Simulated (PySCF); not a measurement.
A side-by-side comparison of computed properties.

First species: 1-chloro-3-ethylbenzene, C8H9Cl.
Cartesian coordinates in Å at the PBE0-D3(BJ)/def2-SVP level; atoms count from 1:
```xyz
18
C8H9Cl angstrom
C     -2.2151    0.4427   -0.6121
C     -1.2593    0.6647    0.5574
C      0.1790    0.4305    0.1788
C      0.7557   -0.8401    0.2871
C      2.0714   -1.0627   -0.1128
C      2.8399   -0.0228   -0.6308
C      2.2660    1.2424   -0.7391
Cl     3.2036    2.5554   -1.3768
C      0.9513    1.4741   -0.3413
H     -1.9828    1.1222   -1.4465
H     -2.1383   -0.5866   -0.9950
H     -3.2595    0.6173   -0.3115
H     -1.3740    1.6922    0.9385
H     -1.5293   -0.0070    1.3882
H      0.1646   -1.6645    0.6948
H      2.5099   -2.0590   -0.0184
H      3.8723   -0.1807   -0.9456
H      0.5325    2.4784   -0.4364
```

Second species: GeH2Me(NHEt), C3H11GeN.
SMILES: `CC[NH][GeH2][CH3]`

Levels: B3LYP/def2-SVPD for HOMO energy, LUMO energy, HOMO–LUMO gap and static isotropic polarisability; TDDFT B3LYP/def2-SVPD for lowest singlet excitation; TDA B3LYP/def2-SVPD for lowest triplet excitation (Tamm–Dancoff); ΔSCF B3LYP/def2-SVPD for vertical ionisation energy. Geometries: PBE0-D3(BJ)/def2-SVP. Each species is one conformer at its optimised geometry, gas phase, non-relativistic unless stated; the electronic structure was computed with PySCF and density fitting.

Dipoles, sizes and rotational constants follow the conformer. The torsions of the flexible species, by atom-mapped SMILES:
- `[CH3:1][CH2:2][c:3]1[cH:4][cH:5][cH:6][c:7]([Cl:8])[cH:9]1`: C1–C2–C3–C4 -89°

```json
{"property": "HOMO energy", "column X": "-6.25 eV", "column Y": "-6.84 eV"}
{"property": "LUMO energy", "column X": "0.32 eV", "column Y": "-0.76 eV"}
{"property": "HOMO–LUMO gap", "column X": "6.57 eV", "column Y": "6.08 eV"}
{"property": "lowest singlet excitation", "column X": "5.59 eV", "column Y": "5.10 eV"}
{"property": "lowest triplet excitation (Tamm–Dancoff)", "column X": "5.35 eV", "column Y": "3.98 eV"}
{"property": "static isotropic polarisability", "column X": "79.6 au", "column Y": "109.4 au"}
{"property": "vertical ionisation energy", "column X": "8.44 eV", "column Y": "8.76 eV"}
```

(1) Which column belongs to which species?

(2) How does each property change from the first species to the second?

Results:

(1) Column X is the second species and column Y the first. The first has 18 atoms and 74 electrons, the second 16 and 68.

(2) HOMO energy +0.59 eV; LUMO energy +1.08 eV; HOMO–LUMO gap +0.49 eV; lowest singlet excitation +0.49 eV; lowest triplet excitation (Tamm–Dancoff) +1.37 eV; static isotropic polarisability -29.8 au; vertical ionisation energy -0.32 eV.

On the first: S1 lies 0.98 eV below the HOMO–LUMO gap; its leading configuration is HOMO→LUMO, weight 0.52, beside HOMO−1→LUMO+1, weight 0.27. No computed singlet falls in the visible range (750 to 380 nm, 1.65 to 3.26 eV); S1 lies 1.84 eV above its blue end.

On the second: The 15 singlets span 5.59 to 8.37 eV, and their oscillator strengths add up to 0.31. The principal polarisabilities are 71.0, 73.8 and 94.2 au; their mean is the isotropic value. The calculation is non-relativistic and has no spin–orbit coupling, an omission that weighs most on germanium.

Run times: of two timed runs behind this (TDDFT B3LYP/def2-SVPD; inputs of 16 to 18 atoms), the shorter needed 2.4 min of wall time and the longer 4.1 min, on one thread of AMD EPYC (where recorded). Some hosts were shared, so the times are rough.
